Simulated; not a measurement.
Reactions of CH₇BGeO, SMILES `B[O][GeH2][CH3]`.

Calculated with an electronic-structure code (gas phase, PBE0-D4/def2-TZVP geometries, no zero-point term in ΔE). CBS: MP2 limit from def2 TZ/QZ plus the TZ coupled-cluster correction, frozen cores. This one scheme is used for every species. DFT in def2-TZVPP. B3LYP here is the variant with VWN-RPA as its local correlation; programs differ in this. Elements past krypton have def2 core potentials. For Ge, In outer-core shells are correlated without core-valence functions, which leaves a few kJ/mol of doubt a bond. Scalar relativity is left out up to krypton. One conformer a species, not always the lowest.

```
                                                          reaction  ωB97X-V (kJ/mol)  MP2/CBS(def2) (kJ/mol)  B3LYP-D4 (kJ/mol)  CCSD(T)/CBS(def2) (kJ/mol)
            `B[O][GeH2][CH3]` + CH₃NH₂ → `C[NH][GeH2][CH3]` + `BO`                31                      26                 31                          28
           `B[O][GeH2][CH3]` + `C#CO` → `C#C[O][GeH2][CH3]` + `BO`               -22                     -25                -24                         -22
`B[O][GeH2][CH3]` + `C[NH][InH2]` → `C[N](C)[InH2]` + `B[O][GeH3]`                62                      67                 61                          65
           `B[O][GeH2][CH3]` + `O=CO` → `[CH3][GeH2][O]C=O` + `BO`               -14                     -15                -14                         -14
       `B[O][GeH2][CH3]` + `OB(Cl)Cl` → `COB(Cl)Cl` + `B[O][GeH3]`                83                      97                 81                          91
                              `B[O][GeH2][CH3]` → `BOC` + `[GeH2]`               280                     305                256                         281
           `B[O][GeH2][CH3]` + `OC=S` → `[CH3][GeH2][O]C=S` + `BO`                -8                     -11                -10                          -9
```

Largest T1 diagnostic: 0.018, for `OC=S`.

Wall times of runs on species here (3 to 13 atoms): PBE0-D4/def2-TZVPP single point (17 runs), 0.45 to 4.5 s each on 2 to 4 threads; wB97X-V/def2-TZVPP single point (17 runs), 1.1 to 11 s each on 2 to 4 threads; PBE0-D4/def2-TZVP relaxation (17 runs), 2.7 to 89 s each on 2 to 4 threads; CCSD(T)/def2-TZVPP single point (17 runs), 1.2 s to 5.6 min each on 2 to 4 threads, plus one NVIDIA H100 GPU for one of the runs. They ran on various AMD EPYC, Arm Neoverse and Intel Xeon processors (where recorded). Some hosts and some GPUs were shared, so the times are rough. The program was a development build.
